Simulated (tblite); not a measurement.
Question: What does the GFN2-xTB structure of `C=C([SiH2]/N=C\C)C1CC1` look like in three dimensions?

Answer: 
```
atom  x, y, z in Å
C1     0.257   -1.998    0.066
C2     0.772   -0.774    0.001
Si3   -0.329    0.727   -0.328
N4    -1.729    0.087   -1.083
C5    -2.946    0.008   -0.818
C6    -3.660    0.514    0.392
C7     2.220   -0.584    0.213
C8     3.024    0.318   -0.687
C9     2.787    0.708    0.734
H10    0.862   -2.870    0.270
H11   -0.792   -2.179   -0.098
H12   -0.476    1.484    0.933
H13    0.178    1.629   -1.365
H14   -3.590   -0.490   -1.549
H15   -4.158   -0.314    0.893
H16   -2.965    0.992    1.076
H17   -4.426    1.227    0.089
H18    2.730   -1.486    0.537
H19    2.500    0.859   -1.458
H20    4.011   -0.009   -0.977
H21    3.612    0.652    1.429
H22    2.106    1.521    0.930
```

Orientation and origin are arbitrary. Atoms count from 1 in this order. The C–C distances run from 1.330 Å (C1=C2, drawn double) to 1.506 Å (C7–C8, drawn single), a spread of 0.176 Å. The 3-membered ring C7–C8–C9 has internal angles of 59.4° to 60.4°. Of the pairs four or more bonds apart, Si3···H22 is among the closest relative to their van der Waals radii: 2.85 Å, 86 % of the sum of Bondi's values. Si3 (SiH2 silicon) is distorted tetrahedral (angles from 101.6° to 119.0°).

Bonds between heavy atoms (Å): C1=C2 1.330, C2–Si3 1.890, Si3–N4 1.715, N4=C5 1.248, C5–C6 1.493, C2–C7 1.475, C7–C8 1.506, C8–C9 1.492, C7–C9 1.504.

Structure optimised with GFN2-xTB, isolated species.

Point group: C1 (no symmetry element, even within 0.4 Å). Its GFN2-xTB frequencies are all real (lowest 22 cm⁻¹). One conformer, not necessarily the lowest (C1–C2–Si3–N4 -22°, C2–Si3–N4–C5 116°, C1–C2–C7–C8 136°).

The run took 4.5 s on an Intel Xeon at 2.50 GHz with one thread, shared host. That covers the optimisation of the geometry.

All values are computed, not measured.
